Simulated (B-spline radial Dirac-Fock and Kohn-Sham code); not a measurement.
# M5 emission of Es

System: atomic einsteinium, configuration 1s2 2s2 2p6 3s2 3p6 3d10 4s2 4p6 4d10 4f14 5s2 5p6 5d10 5f9 6s2 6p6 6d2 7s2 (an excited configuration).

Input file task.json (cfg lists n, l and occupation; rrms is the nuclear radius in fm):

```json
{"items": [{
  "Z": 99,
  "q": 0,
  "cfg": [[1, 0, 2], [2, 0, 2], [2, 1, 6], [3, 0, 2], [3, 1, 6], [3, 2, 10], [4, 0, 2], [4, 1, 6], [4, 2, 10], [4, 3, 14], [5, 0, 2], [5, 1, 6], [5, 2, 10], [5, 3, 9], [6, 0, 2], [6, 1, 6], [6, 2, 2], [7, 0, 2]],
  "A": 252,
  "rrms": 5.8505,
  "do": ["binding", "quiet", "decay"],
  "holes": ["K", "L1", "L2", "L3", "M1", "M2", "M3", "M4", "M5", "N1", "N2", "N3", "N4", "N5", "N6", "N7"]
}]}
```

Command: `python xray_run.py task.json out`

These are calculated numbers from a radial B-spline solver; the model is independent-particle rates on relativistic LDA orbitals of the hole state (multipoles up to L = 3, Coulomb Auger matrix elements, transition energies from Dirac-Fock).

| line | multipole | energy (eV) | rate (s⁻¹) | share (%) |
| --- | --- | --- | --- | --- |
| M5-N3 | E1 | 3030.8 | 1.05e+13 | 2.54 |
| M5-N6 | E1 | 3806.6 | 1.80e+13 | 4.37 |
| M5-N7 | E1 | 3823.4 | 3.53e+14 | 85.7 |
| M5-O3 | E1 | 4103.3 | 2.58e+12 | 0.625 |
| M5-P3 | E1 | 4356.9 | 4.19e+11 | 0.102 |
| M5-O6 | E1 | 4370.3 | 1.34e+12 | 0.325 |
| M5-O7 | E1 | 4372.3 | 2.61e+13 | 6.32 |

The listed lines hold 100.0 % of the radiative rate. The radiative width is 0.271 eV in the length form and 0.272 eV in the velocity form; the two differ because the transition energies are not eigenvalue differences of the potential that gave the orbitals.
